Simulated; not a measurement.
The numbers below are computed, except where a source is named.
Question: Isoelectronic series with 38 electrons, all held in the configuration [Kr] 5s2, which need not be the ground one along the series. Code: a radial shooting solver on a logarithmic mesh with Libxc functionals. Model: Dirac Kohn-Sham, BLYP, spin-unpolarised, spherical densities, finite nucleus; Fermi nuclear charge, rms radius of each element as measured or else 0.836 A^(1/3) + 0.57 fm. Total energies (hartree) and mean radii <r> (bohr):

| ion | E (hartree) | 5s1/2 | 4p3/2 |
|---|---|---|---|
| Sr | -3180.24908 | 4.309 | 1.582 |
| Cd10+ | -5561.64457 | 1.614 | 0.8711 |
| I15+ | -7029.40996 | 1.286 | 0.7218 |
| Ce20+ | -8688.9174 | 1.074 | 0.6177 |
| Eu25+ | -10547.0010 | 0.9224 | 0.5403 |
| Er30+ | -12611.9528 | 0.8080 | 0.4802 |
| Ta35+ | -14893.6875 | 0.7181 | 0.4322 |
| Pt40+ | -17404.1378 | 0.6451 | 0.3927 |
| Bi45+ | -20157.6879 | 0.5844 | 0.3596 |
| Ra50+ | -23171.6084 | 0.5330 | 0.3315 |
| Np55+ | -26468.3690 | 0.4886 | 0.3073 |
| Cf60+ | -30074.2115 | 0.4499 | 0.2862 |
| Lr65+ | -34023.4739 | 0.4155 | 0.2677 |
| Hs70+ | -38361.7336 | 0.3847 | 0.2512 |
| Og80+ | -48449.2839 | 0.3313 | 0.2232 |

Estimate the row of Tc5+.

Answer: E (hartree) -4280.01236; 5s1/2 2.220; 4p3/2 1.109.

Cost: 16 timed runs behind this took 0.1 to 0.13 s of wall time each (median 0.11 s), on one thread (processor not recorded).
